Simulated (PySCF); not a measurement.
## How methods differ on the ionisation energy of Th⁷⁹⁺

Th⁷⁹⁺ [Ne] 3s1 [3s1/2^1, M_J = 1/2] → Th⁸⁰⁺ [Ne], as a difference of total energies. All numbers are calculated (PySCF 2.14, the two-component X2C-1e Hamiltonian, in an uncontracted even-tempered set (17 s from 32 bohr⁻², ratio 2.4; 14 p from 42 bohr⁻², ratio 2.4; 4 d from 130 bohr⁻², ratio 2.6; 4 f from 200 bohr⁻², ratio 2.6)). Correlated levels: 1s2 frozen; the 44 highest virtual spinors dropped. "Screened" scales the spin-orbit matrix elements by Boettger's factors to mimic the two-electron term; Breit and QED terms are absent.

```json
{"method": "GHF (spin-free)", "ionisation energy (eV)": "11529.7"}
{"method": "GMP2 (spin-free)", "ionisation energy (eV)": "11530.6"}
{"method": "GHF (screened spin-orbit)", "ionisation energy (eV)": "11527.4"}
{"method": "GMP2 (screened spin-orbit)", "ionisation energy (eV)": "11528.3"}
```

Breit and QED terms and the two-electron picture change are absent.

For comparison: 11510 ± 140 eV (theoretical estimate listed by NIST; NIST Atomic Spectra Database, ionization energies).
